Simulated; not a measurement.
Cu(py)(NCS) (C6H5CuN2S). The state is a singlet with charge 0. Geometry r2SCAN-D4/def2-SVP.

```xyz
15

Cu   -1.8730   -0.1789   -0.3820
N    -0.0550   -0.0041   -0.0086
C     0.8544   -0.8199   -0.5913
C     2.2183   -0.7190   -0.3382
C     2.6751    0.2587    0.5498
C     1.7381    1.1021    1.1528
C     0.3897    0.9420    0.8512
H     0.4584   -1.5718   -1.2798
H     2.9093   -1.4033   -0.8360
H     3.7415    0.3614    0.7678
H     2.0429    1.8823    1.8542
H    -0.3733    1.5824    1.3026
N    -3.6133   -0.3480   -0.7420
C    -4.7768   -0.4640   -0.9863
S    -6.3362   -0.6197   -1.3140
```

The restricted singlet is unstable towards broken spin symmetry in Hartree–Fock (as tested in another run); at PBE-D4/def2-TZVP, PBE-D4/def2-TZVPD, PBE0-D4/def2-SVP, PBE0-D4/def2-TZVP and others this wasn't settled.

(1) Estimate the orbital energies around the gap (eV) with PBE-D4/def2-TZVP, PBE-D4/def2-TZVPD, PBE0-D4/def2-SVP, PBE0-D4/def2-TZVP, PBE0-D4/def2-TZVPD.

## Answers

(1) 
| orbital | PBE-D4/def2-TZVP | PBE-D4/def2-TZVPD | PBE0-D4/def2-SVP | PBE0-D4/def2-TZVP | PBE0-D4/def2-TZVPD |
| --- | --- | --- | --- | --- | --- |
| HOMO−5 | -6.45 | -6.48 | -7.96 | -8.27 | -8.28 |
| HOMO−4 | -6.30 | -6.32 | -7.96 | -8.24 | -8.27 |
| HOMO−3 | -6.30 | -6.32 | -7.84 | -8.06 | -8.08 |
| HOMO−2 | -5.87 | -5.89 | -6.99 | -7.20 | -7.22 |
| HOMO−1 | -4.65 | -4.73 | -5.32 | -5.58 | -5.65 |
| HOMO | -4.63 | -4.71 | -5.31 | -5.57 | -5.64 |
| LUMO | -3.35 | -3.38 | -2.53 | -2.60 | -2.63 |
| LUMO+1 | -2.76 | -2.79 | -1.85 | -1.92 | -1.95 |
| LUMO+2 | -0.90 | -1.19 | 0.13 | -0.11 | -0.58 |
| LUMO+3 | -0.34 | -0.75 | 1.23 | 0.57 | -0.06 |
| LUMO+4 | 0.14 | -0.51 | 1.25 | 0.88 | 0.17 |
| LUMO+5 | 0.25 | -0.44 | 1.77 | 1.37 | 0.22 |

Wall times with 15 atoms in the input: PBE0-D4/def2-SVP single point, 6.5 s; PBE-D4/def2-TZVP single point, 12 s; PBE-D4/def2-TZVPD single point, 17 s; PBE0-D4/def2-TZVP single point, 21 s; PBE0-D4/def2-TZVPD single point, 29 s. They ran on 4 threads of Arm Neoverse V1. Launch command: `dft run in.yaml --threads 4 --pin off --events-out ev --progress --plain --max-ram 4787MiB`. The times give a sense of scale, and aren't a controlled comparison. The hosts were shared, and the program was a development build.
